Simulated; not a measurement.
Reactions of C6H12 (`CC(C)=C(C)C`).

Gas-phase electronic energies from the program, PBE0-D4/def2-TZVP geometries. CBS: MP2 limit from def2 TZ/QZ plus the TZ coupled-cluster correction, frozen cores. Elements past krypton have def2 core potentials. For In, Sn outer-core shells are correlated without core-valence functions, which leaves a few kJ/mol of doubt a bond. One conformer a species, not always the lowest.

(1) Order these by ΔE at CCSD(T)/CBS, lowest first. (An estimate is asked.)
A. `CC(C)=C(C)C` + `[SH][SnH2][Cl]` → `C[S][SnH2][Cl]` + `CC=C(C)C`
B. `CC(C)=C(C)C` + `[CH3][In]([NH2])[OH]` → `C[O][In]([CH3])[NH2]` + `CC=C(C)C`
C. `CC(C)=C(C)C` + `CBO` → `CBOC` + `CC=C(C)C`

Largest T1 diagnostic: 0.015, for `C[O][In]([CH3])[NH2]`.

## Answers

(1) A (-0.1 kcal/mol), C (+9.3 kcal/mol), B (+11.8 kcal/mol).

Wall-clock times of runs on species here: PBE0-D4/def2-TZVP vibrational analysis (7 runs), 39 s to 5.9 min each. They ran on 2 to 4 threads of various AMD EPYC and Arm Neoverse processors (where recorded), plus one NVIDIA H100 GPU for one of the runs. Some shared hosts and GPUs; development build.
